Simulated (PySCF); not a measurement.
**Spinor energies of Md(70+) (mendelevium, charge +70)**

Start: [Ar] 3d10 4s2 4p1; 4p1/2 filled at m_j = +1/2. Calculated with PySCF 2.14 in an even-tempered Gaussian basis (15 s from 14 bohr⁻², ratio 2.8; 14 p from 19 bohr⁻², ratio 2.8; 8 d from 33 bohr⁻², ratio 2.8; 4 f from 74 bohr⁻², ratio 3): generalised Hartree-Fock with the X2C-1e Hamiltonian and a Gaussian nucleus; one run each with spin-orbit coupling (SO) switched off, then screened by Boettger's factors.

```csv
spinor shell,electrons,"ε, spin-free (eV)","ε, screened SO (eV)",weight of nominal j (screened SO),"rms radius, screened SO (bohr)"
1s1/2,2,-151311.2,-151161.9,1.000,0.0131
2s1/2,2,-33303.4,-33254.4,1.000,0.0533
2p1/2,2,-27675.8,-32328.7,1.000,0.0442
2p3/2,4,-27675.8,-26148.5,1.000,0.0549
3s1/2,2,-11950.1,-11932.8,1.000,0.135
3p1/2,2,-10381.3,-11527.6,1.000,0.127
3d3/2,4,-9225.0,-9397.9,1.000,0.126
3d5/2,6,-9225.0,-9098.9,1.000,0.131
4s1/2,2,-5812.2,-5807.2,1.000,0.280
4p1/2,1,-5279.7,-5669.5,1.000,0.268
```

(1) Where does 3p3/2 lie, and what is the 3p spin-orbit splitting (screened SO)?

| quantity | spin-free | screened SO |
| --- | --- | --- |
| E (hartree) | -31032.91688 | -31204.73443 |
| M_J | 1/2 | 1/2 |
| ⟨J²⟩ | 1.153 | 0.750 |
| ⟨L²⟩ | 2.001 | 2.218 |
| ⟨S²⟩ | 0.750 | 0.967 |

Each row is a mean over spinors that exchange with the open shell spreads, by up to 12.113 eV (3p1/2).

Breit and QED terms are absent; they matter most for the inner s and p1/2 levels.

Densities and radii are taken from the X2C orbitals without a picture-change correction, which distorts them close to the nucleus.

Without spin-orbit coupling the j labels of p, d and f shells carry no meaning; the spin-free column gives the mean over the occupied spinors of each nl shell, and its ⟨J²⟩ belongs to a mixture of degenerate components.

## Answers

(1) At -9987.7 eV, 1539.9 eV above 3p1/2.
